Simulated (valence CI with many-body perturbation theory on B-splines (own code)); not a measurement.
**Ladder of approximations for Sg35+**

Calculated by configuration interaction combined with many-body perturbation theory (CI+MBPT): three valence electrons over a frozen Dirac-Fock core [Xe] 4f14, radial functions for each j: 9 s, 9 p, 10 d, 8 f, 5 g, 3 h, 1 i, with the one-electron correlation potential Σ1 (screened to all orders), the two-electron term Σ2, the three-electron term Σ3, Breit, model QED; selected single and double excitations, second order for the rest (own B-spline code, finite nucleus).

The last digits are not significant, and no measured levels were compared; by estimate large intervals hold to a few tenths of a per cent, small ones and those within an open d or f shell to about a per cent. Only levels of the ground parity were solved; by the run's estimate the other parity begins above the list, which can be wrong where configurations are misplaced.

Each rung adds one term. CI alone is the Dirac-Coulomb CI over the frozen core; QED comes last and gives the full result, which names the levels. Energies are above (5d3/2^3) J=3/2 on the same rung, in cm⁻¹.

Levels are named by their leading jj configuration (3d3/2^4 stands for four electrons in 3d with j = 3/2), which in mixed levels can hold well under half, so a name can repeat and another be missing. Letters in brackets count levels of one name in rising energy.

| Level | CI alone | Σ1 | Σ2 | Σ3 | Breit | QED | Full |
| --- | --- | --- | --- | --- | --- | --- | --- |
| (5d3/2^2 5d5/2) J=5/2 [a] | 210062 | +1841 | +603 | +71 | -3244 | +515 | 209848 |
| (5d3/2^2 5d5/2) J=3/2 | 222772 | +1828 | +168 | +238 | -3143 | +511 | 222374 |
| (5d3/2^2 5d5/2) J=9/2 | 237983 | +1864 | -1483 | +36 | -3598 | +514 | 235318 |
| (5d3/2^2 5d5/2) J=7/2 | 237389 | +1874 | -803 | -109 | -3499 | +520 | 235372 |
| (5d3/2^2 5d5/2) J=1/2 | 236148 | +1837 | -43 | +204 | -3200 | +514 | 235459 |
| (5d3/2^2 5d5/2) J=5/2 [b] | 292710 | +1888 | -1323 | -312 | -3241 | +526 | 290248 |
| (5d3/2 5d5/2^2) J=7/2 [a] | 441396 | +3669 | +1216 | +48 | -6499 | +1029 | 440859 |
| (5d3/2 5d5/2^2) J=9/2 | 455288 | +3700 | +209 | +89 | -6741 | +1034 | 453580 |
| (5d3/2 5d5/2^2) J=3/2 [a] | 462504 | +3672 | +1723 | -82 | -6320 | +1031 | 462527 |
| (5d3/2 5d5/2^2) J=1/2 | 469641 | +3676 | +1417 | +114 | -6382 | +1033 | 469500 |
| (5d3/2 5d5/2^2) J=5/2 [a] | 472659 | +3654 | +41 | -278 | -6352 | +1025 | 470749 |
| (5d3/2 5d5/2^2) J=11/2 | 479759 | +3708 | -1525 | -20 | -6935 | +1033 | 476020 |
| (5d3/2 5d5/2^2) J=5/2 [b] | 496440 | +3716 | -230 | -354 | -6516 | +1038 | 494094 |
| (5d3/2 5d5/2^2) J=7/2 [b] | 497676 | +3694 | -1033 | -270 | -6603 | +1030 | 494494 |
| (5d3/2 5d5/2^2) J=3/2 [b] | 542125 | +3713 | +1179 | -555 | -6303 | +1039 | 541198 |
| (5d5/2^3) J=9/2 | 685292 | +5522 | +1811 | -65 | -9827 | +1550 | 684283 |
| (5d5/2^3) J=3/2 | 713827 | +5507 | +2133 | -281 | -9528 | +1548 | 713206 |
| (5d5/2^3) J=5/2 | 737164 | +5491 | +3170 | -574 | -9471 | +1544 | 737324 |

The middle columns are the shifts that each term adds.

**Question.** How does the ionisation energy move along the ladder, and which term matters most?

**Answer.** CI alone 1179.9, + Σ1 1182.5, + Σ2 1183.8, + Σ3 1183.8, + Breit 1182.8, + QED 1182.9 eV. The largest step is Σ1, 2.6 eV. NIST lists 1181 ± 5 eV (theoretical).

Time and hardware: the calculation behind this took 79 s on one thread of Arm Neoverse V1. The host was shared with other jobs.
